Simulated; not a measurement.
Results of a calculation; reference values are marked as such.
Species: Pa54+. Configuration: [Kr] 4d1.

Level of theory: non-relativistic Kohn-Sham, LDA (Slater exchange, Perdew-Wang correlation), spin-unpolarised, spherical densities, point nucleus; relativity is left out, which matters for an element this heavy (a radial shooting solver on a logarithmic mesh with Libxc functionals).

Energy parts (hartree):
| part | energy |
|---|---|
| total | -22787.9637 |
| kinetic | 22784.2895 |
| electron-nucleus | -49594.6711 |
| Hartree | 4320.3037 |
| exchange-correlation | -297.8857 |

Orbitals (lengths in bohr, moments of r in powers of bohr; <r^-3> diverges for s and p1/2):
orbital,occ.,eigenvalue (hartree),<1/r>,<r>,<r^-3>,<r^4>
1s,2,-3713.400,90.40,0.01663,-,3.432e-07
2s,2,-730.4513,21.45,0.06953,-,0.00005343
2p,6,-710.3046,21.49,0.05863,27220,0.00003311
3s,2,-257.9780,8.594,0.1705,-,0.001596
3p,6,-248.5104,8.555,0.1614,6388,0.001373
3d,10,-231.1578,8.482,0.1397,1159,0.0008610
4s,2,-126.1537,4.378,0.3306,-,0.02063
4p,6,-121.8443,4.334,0.3254,2176,0.01994
4d,1,-114.2306,4.241,0.3111,383.1,0.01765

The highest occupied level is 4d at -3108.4 eV. Virial ratio -V/T = 2.00016. Summed over all electrons, <r^2> = 1.583 bohr^2, which gives a Langevin (diamagnetic) susceptibility term of -1.25 x 10^-6 cm^3/mol. The density falls to 0.001 e/bohr^3 at r = 0.85 bohr.

The calculation behind this took 0.07 s (wall time) on one thread (processor not recorded).
